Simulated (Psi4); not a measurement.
H4F2Ga2, singlet, at a GFN2-xTB geometry (such geometries of metal compounds can be far from the true shape); HF/STO-3G (Psi4).

Psi4 was given this input:
```
memory 2 GB

molecule mol {
0 1
  Ga    1.564462    0.013201    0.000685
  Ga   -1.564462   -0.013201   -0.000685
  F    -0.010477    1.241196    0.009028
  H     2.158458    0.007958    1.410900
  H     2.159519    0.028478   -1.409009
  F     0.010477   -1.241196   -0.009028
  H    -2.159519   -0.028478    1.409009
  H    -2.158458   -0.007958   -1.410900
}

set basis sto-3g
set reference rhf

energy('scf')
print_variables()
```

The log (banner, timings and long lists left out):

```
   => Loading Basis Set <=

    Name: STO-3G
    Role: ORBITAL
    Keyword: BASIS

         ---------------------------------------------------------
                                   SCF
               by Justin Turney, Rob Parrish, Andy Simmonett
                          and Daniel G. A. Smith
                              RHF Reference
         ---------------------------------------------------------

  ==> Geometry <==

    Molecular point group: ci
    Full point group: Ci

    Geometry (in Angstrom), charge = 0, multiplicity = 1:

       Center              X                  Y                   Z               Mass
    ------------   -----------------  -----------------  -----------------  -----------------
         GA           1.564462000000     0.013201000000     0.000685000000    68.925573500000
         GA          -1.564462000000    -0.013201000000    -0.000685000000    68.925573500000
         F           -0.010477000000     1.241196000000     0.009028000000    18.998403162730
         H            2.158458000000     0.007958000000     1.410900000000     1.007825032230
         H            2.159519000000     0.028478000000    -1.409009000000     1.007825032230
         F            0.010477000000    -1.241196000000    -0.009028000000    18.998403162730
         H           -2.159519000000    -0.028478000000     1.409009000000     1.007825032230
         H           -2.158458000000    -0.007958000000    -1.410900000000     1.007825032230

  Running in ci symmetry.

  Rotational constants: A =      0.25328  B =      0.04628  C =      0.04064 [cm^-1]
  Rotational constants: A =   7593.01059  B =   1387.53792  C =   1218.49555 [MHz]
  Nuclear repulsion =  548.996321787684565

  Charge       = 0
  Multiplicity = 1
  Electrons    = 84
  Nalpha       = 42
  Nbeta        = 42

  ==> Algorithm <==

  SCF Algorithm Type is DF.
  DIIS enabled.
  MOM disabled.
  Fractional occupation disabled.
  Guess Type is SAD.
  Energy threshold   = 1.00e-06
  Density threshold  = 1.00e-06
  Integral threshold = 1.00e-12

  ==> Primary Basis <==

  Basis Set: STO-3G
    Blend: STO-3G
    Number of shells: 26
    Number of basis functions: 50
    Number of Cartesian functions: 52
    Spherical Harmonics?: true
    Max angular momentum: 2

   => Loading Basis Set <=

    Name: (STO-3G AUX)
    Role: JKFIT
    Keyword: DF_BASIS_SCF

  ==> Integral Setup <==

  SCF_SUBTYPE=INCORE selected. In-core MEM_DF algorithm will be used.
  Using in-core AOs.

  ==> MemDFJK: Density-Fitted J/K Matrices <==

    J tasked:                   Yes
    K tasked:                   Yes
    wK tasked:                   No
    Algorithm:                 Core
    Schwarz Cutoff:           1E-12
    Mask sparsity (%):      10.8800
    Fitting Condition:        1E-10

   => Auxiliary Basis Set <=

  Basis Set: (STO-3G AUX)
    Blend: DEF2-UNIVERSAL-JKFIT
    Number of shells: 194
    Number of basis functions: 758
    Number of Cartesian functions: 1008
    Spherical Harmonics?: true
    Max angular momentum: 5

  Minimum eigenvalue in the overlap matrix is 2.8437420894E-01.
  Reciprocal condition number of the overlap matrix is 1.5829688652E-01.
    Using symmetric orthogonalization.

  ==> Pre-Iterations <==

  SCF Guess: Superposition of Atomic Densities via on-the-fly atomic UHF (no occupation information).

   -------------------------
    Irrep   Nso     Nmo
   -------------------------
     Ag        25      25
     Au        25      25
   -------------------------
    Total      50      50
   -------------------------

  ==> Iterations <==

                           Total Energy        Delta E     RMS |[F,P]|

   @DF-RHF iter SAD: -3993.54723912895497   -3.99355e+03   0.00000e+00
   @DF-RHF iter   1: -3999.65803023861599   -6.11079e+00   2.51564e-02 DIIS/ADIIS
   @DF-RHF iter   2: -4000.24987944497025   -5.91849e-01   3.20232e-03 DIIS/ADIIS
   @DF-RHF iter   3: -4000.26170605090556   -1.18266e-02   6.62104e-04 DIIS/ADIIS
   @DF-RHF iter   4: -4000.26253018634043   -8.24135e-04   3.02960e-04 DIIS/ADIIS
   @DF-RHF iter   5: -4000.26282713769115   -2.96951e-04   1.11912e-04 DIIS/ADIIS
   @DF-RHF iter   6: -4000.26289647867725   -6.93410e-05   4.45961e-05 DIIS
   @DF-RHF iter   7: -4000.26290949108807   -1.30124e-05   1.70307e-05 DIIS
   @DF-RHF iter   8: -4000.26291141774254   -1.92665e-06   6.02820e-06 DIIS
   @DF-RHF iter   9: -4000.26291160587243   -1.88130e-07   2.24987e-06 DIIS
   @DF-RHF iter  10: -4000.26291163224596   -2.63735e-08   4.47763e-07 DIIS
  Energy and wave function converged.

  ==> Post-Iterations <==

    Orbital Energies [Eh]
    ---------------------

    Doubly Occupied:

       1Au  -374.585407     1Ag  -374.585403     2Au   -46.655173
       2Ag   -46.654714     3Ag   -41.874028     3Au   -41.874023
       4Ag   -41.872915     4Au   -41.872892     5Au   -41.871776
       5Ag   -41.871739     6Ag   -25.914803     6Au   -25.914444
       7Au    -5.762892     7Ag    -5.762767     8Ag    -3.909302
       8Au    -3.909074     9Ag    -3.907732     9Au    -3.907726
      10Au    -3.907012    10Ag    -3.906463    11Ag    -1.471273
      11Au    -1.448193    12Au    -0.610319    12Ag    -0.581824
      13Au    -0.530425    13Ag    -0.493206    14Ag    -0.485604
      15Ag    -0.482125    14Au    -0.452037    15Au    -0.432050
      16Ag    -0.418015    16Au    -0.397754    17Au    -0.319182
      17Ag    -0.318868    18Au    -0.314371    18Ag    -0.312584
      19Ag    -0.303340    19Au    -0.300373    20Ag    -0.298023
      20Au    -0.294905    21Ag    -0.269334    21Au    -0.263437

    Virtual:

      22Au     0.229140    22Ag     0.335131    23Ag     0.335469
      23Au     0.452127    24Ag     0.454416    24Au     0.459739
      25Au     0.643871    25Ag     0.702654

    Final Occupation by Irrep:
             Ag    Au
    DOCC [    21,   21 ]
    NA   [    21,   21 ]
    NB   [    21,   21 ]

  @DF-RHF Final Energy: -4000.26291163224596

   => Energetics <=

    Nuclear Repulsion Energy =            548.9963217876845647
    One-Electron Energy =               -6715.8828169908529162
    Two-Electron Energy =                2166.6235835709221647
    Total Energy =                      -4000.2629116322459595

Computation Completed

Properties will be evaluated at   0.000000,   0.000000,   0.000000 [a0]

Properties computed using the SCF density matrix

 Multipole Moments:

 ------------------------------------------------------------------------------------
     Multipole            Electronic (a.u.)      Nuclear  (a.u.)        Total (a.u.)
 ------------------------------------------------------------------------------------

 L = 1.  Multiply by 2.5417464519 to convert [e a0] to [Debye]
 Dipole X            :          0.0000000           -0.0000000           -0.0000000
 Dipole Y            :          0.0000000            0.0000000            0.0000000
 Dipole Z            :          0.0000000            0.0000000            0.0000000
 Magnitude           :                                                    0.0000000

 ------------------------------------------------------------------------------------

  Variable Map:
  ----------------------------------------------------------------------------
  "CURRENT ENERGY"           =>   -4000.262911632246
  "CURRENT REFERENCE ENERGY" =>   -4000.262911632246
  "DD SOLVATION ENERGY"      =>       0.000000000000
  "HF KINETIC ENERGY"        =>    3992.147587971453
  "HF POTENTIAL ENERGY"      =>   -7992.410499603699
  "HF TOTAL ENERGY"          =>   -4000.262911632246
  "HF VIRIAL RATIO"          =>       2.002032821553
  "NUCLEAR REPULSION ENERGY" =>     548.996321787685
  "ONE-ELECTRON ENERGY"      =>   -6715.882816990853
  "PCM POLARIZATION ENERGY"  =>       0.000000000000
  "PE ENERGY"                =>       0.000000000000
  "SCF ITERATION ENERGY"     =>   -4000.262911632246
  "SCF ITERATIONS"           =>      10.000000000000
  "SCF TOTAL ENERGY"         =>   -4000.262911632246
  "TWO-ELECTRON ENERGY"      =>    2166.623583570922

  Array Variable Map:
  ----------------------------------------------------------------------------
  "CURRENT DIPOLE"           =>      -0.000000000000 ... 0.000000000000 1 by 3
  "SCF DIPOLE"               =>      -0.000000000000 ... 0.000000000000 1 by 3
  "SCF TOTAL ENERGIES"       =>   -3993.547239128955 ... -4000.262911632246 1 by 11
```
